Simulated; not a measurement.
Ac, 89 electrons, occupied as [Rn] 6d1.5 7s1.5 (fractional occupations, a model configuration).

All-electron calculation, Dirac Kohn-Sham, PBEsol, spin-unpolarised, spherical densities, point nucleus; open shells are shared between the two j in proportion to 2j + 1. Program: a radial shooting solver on a logarithmic mesh with Libxc functionals.

Energy parts (eV):
part                       energy
total                  -701497.60
kinetic                 846053.71
electron-nucleus      -1799107.54
Hartree                 263638.85
exchange-correlation    -12082.62

Orbitals (lengths in bohr, moments of r in powers of bohr; <r^-3> diverges for s and p1/2; r(max) is where P^2 peaks):
orbital  occ.  eigenvalue (eV)  <r^-3>      <r>    r(max)
1s1/2       2        -106855.8       -  0.01432  0.008603
2s1/2       2        -19704.59       -  0.05942   0.05101
2p1/2       2        -18977.05       -  0.04833   0.03672
2p3/2       4        -15727.31   31320  0.05815   0.04527
3s1/2       2        -4911.871       -   0.1546    0.1438
3p1/2       2        -4582.304       -   0.1455    0.1334
3p3/2       4        -3840.283    7655   0.1633    0.1505
3d3/2       4        -3313.244    1357   0.1411    0.1160
3d5/2       6        -3160.203    1064   0.1463    0.1206
4s1/2       2        -1219.386       -   0.3375    0.3209
4p1/2       2        -1072.687       -   0.3366    0.3172
4p3/2       4        -882.5111    1979   0.3725    0.3508
4d3/2       4        -647.3470   326.3   0.3711    0.3393
4d5/2       6        -612.1089   249.2   0.3820    0.3492
4f5/2       6        -303.8455   59.82   0.3761    0.2998
4f7/2       8        -294.9701   56.21   0.3817    0.3042
5s1/2       2        -261.0832       -   0.7146    0.6748
5p1/2       2        -205.8938       -   0.7478    0.6976
5p3/2       4        -163.1367   442.7   0.8282    0.7700
5d3/2       4         -82.8953   58.28   0.9451    0.8442
5d5/2       6         -76.7134   43.89   0.9748    0.8688
6s1/2       2         -39.9786       -    1.603     1.464
6p1/2       2         -24.7188       -    1.811     1.613
6p3/2       4         -18.0151   66.86    2.055     1.811
6d3/2     0.6          -2.2735   3.579    3.504     2.611
6d5/2     0.9          -1.9105   2.499    3.723     2.749
7s1/2     1.5          -3.8194       -    4.371     3.780

The highest occupied level is 6d5/2 at -1.910 eV. Summed over all electrons, <r^2> = 110.0 bohr^2, which gives a Langevin (diamagnetic) susceptibility term of -87.1 x 10^-6 cm^3/mol.

Run time: the calculation behind this took 0.44 s (wall time) on one thread (processor not recorded).
